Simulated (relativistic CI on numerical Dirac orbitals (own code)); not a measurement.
# One change at a time: Lr²⁶⁺

Base calculation: Dirac-Coulomb-Breit CI, separate exchange-only KLI orbitals for each configuration, model QED (radiative potential, 1s self-energy scaled to tabulated hydrogen-like ionisation energies), unscaled Slater integrals.

Configurations in the expansion (outside the closed core [Kr] 4d10): 4f14 5s2 5p6 5d9, 4f14 5s2 5p6 5d8 5f, 4f14 5s2 5p5 5d10, 4f14 5s2 5p6 5d8 6s, 4f14 5s2 5p6 5d8 5g, 4f14 5s2 5p5 5d9 5f, 4f14 5s 5p6 5d10, 4f14 5s2 5p6 5d8 6p, 4f14 5s2 5p6 5d7 5f 6s, 4f14 5s2 5p6 5d7 6s 6p, 4f14 5s2 5p5 5d9 5g, 4f14 5s 5p6 5d9 5f, 4f14 5s2 5p6 5d8 6d, 4f14 5s2 5p5 5d9 6s, 4f14 5s2 5p6 5d7 5f 5g, 4f14 5s2 5p6 5d8 7s, 4f14 5s2 5p6 5d8 6f, 4f14 5s2 5p6 5d8 7p, 4f14 5s2 5p5 5d9 6d, 4f14 5s2 5p6 5d8 7f, 4f14 5s2 5p6 5d8 8p, 4f13 5s2 5p6 5d10, 4f14 5s 5p6 5d8 6s 6p, 4f14 5s2 5p6 5d7 6s2, 4f14 5s2 5p6 5d6 5f 6s2, 4f14 5s2 5p6 5d6 5g 6s2, 4f14 5s2 5p5 5d7 5f 6s2, 4f14 5p6 5d10 6s, 4f14 5p5 5d10 5f 6s. Double excitations out of closed p, d and f shells are left out; levels of such configurations are missing from the list, as are those of other unlisted configurations, and high levels can miss mixing partners.

The lowest level and the first level of each name with at least 55 % of one term (blank where a level has no safe partner in the second run):

```csv
Level,Base (cm⁻¹),Shift (cm⁻¹)
4f14 5s2 5p6 5d9 2D_5/2,0,0
4f14 5s2 5p6 5d9 2D_3/2,171771,-53
4f14 5s2 5p5 5d10 2P°_3/2,1243322,-1457
4f14 5s2 5p6 5d8 5f 4I°_15/2,1315275,-1456
4f14 5s2 5p6 5d8 5f 4H°_13/2,1325590,-1455
4f14 5s2 5p6 5d8 6s 4F_9/2,1349495,-1966
4f14 5s2 5p6 5d8 6s 2F_7/2,1365056,-1895
4f14 5s2 5p6 5d8 5f 4F°_3/2,1426074,-1438
4f14 5s2 5p6 5d8 5f 4I°_11/2,1454320,-1436
4f14 5s2 5p6 5d8 5f 2K°_13/2,1469355,-1443
4f14 5s2 5p6 5d8 5f 2K°_15/2,1505385,-1435
4f14 5s2 5p6 5d8 5f 2I°_11/2,1513538,-1441
```

At this charge energies of transitions that change n are usually good to better than 1 %, and those within a shell (Δn = 0) to a few per cent.

Problem. One thing was changed in a second run, which moved the levels as shown. Which?
A. one mean potential for all configurations
B. configuration mixing switched off
C. QED terms removed
D. Breit term removed

Solution. A. One mean potential for all configurations. One potential for all configurations removes the relaxation of the orbitals, which moves whole configurations and changes the integrals a little.

LS names give the leading component of a level, which can be under half, so a name can repeat, a term be missing and a line seem to break the LS rules.

Time and hardware: of two timed runs behind this, the shorter took 7.5 s of wall time and the longer 9 s, on one thread of AMD EPYC 9R45 (Zen 5). The hosts were shared, so the times are rough.
